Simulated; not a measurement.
Cl2Mg (SMILES [Cl][Mg][Cl]), singlet, geometry from GFN2-xTB (such geometries of metal compounds can be far from the true shape); CAM-B3LYP/3-21G.

Starting point, a job that works:

The program was given this input:
Input:
```yaml
crystal:
  periodic: [false, false, false]
  atoms:
    - {symbol: Mg, position_ang: [0.19399681, 0.27820801, 0.27282162]}
    - {symbol: Cl, position_ang: [1.38743119, 0.24793396, -1.48450411]}
    - {symbol: Cl, position_ang: [-1.52437011, -0.44431609, 1.29192414]}
basis:
  gaussian:
    orbitals: 3-21G.json
hamiltonian:
  xc: cam_b3lyp
```
The basis file holds 3-21G in the JSON format of the Basis Set Exchange.

It converges to -1115.05323 Eh.

Edit:
Input:
```diff
 hamiltonian:
-  xc: cam_b3lyp
+  xc: cam__b3lyp
```

What happens when this is run?

The functional is misspelt as cam__b3lyp. The program stops before any SCF cycle: `Error: YAML parse error: error: line 11 column 7: hamiltonian.xc: unknown variant 'cam__b3lyp', expected one of 'lda', 'lda-pw', 'pw92', 'pbe', 'pbesol', 'rpbe', 'revpbe', 'blyp', 'pbe0', 'revpbe0', 'b3lyp', 'b3lyp5', 'hse06', 'wpbeh', 'hiss', 'lc_wpbe', 'cam_`.

Edit:
```diff
-    - {symbol: Cl, position_ang: [1.38743119, 0.24793396, -1.48450411]}
+    - {symbol: Cl, position_ang: [0.55202712, 0.26912580, -0.25437610]}
```

Predict the outcome of the edited job.

Two atoms were placed far too close. The run ends without an error, but with the wrong result: -1104.34621 Eh against -1115.05323 Eh for the correct input (10.71 Eh).

Edit:
```diff
 crystal:
-  periodic: [false, false, false]
   atoms:
```

What does the program do after this edit?

periodic was left out. The program stops before any SCF cycle: `Error: YAML parse error: error: line 2 column 3: crystal: missing field 'lattice' (a structure is typed as 'lattice' and 'atoms', a molecule's as 'atoms' in Å alone, or read from a run's directory, 'checkpoint')`.
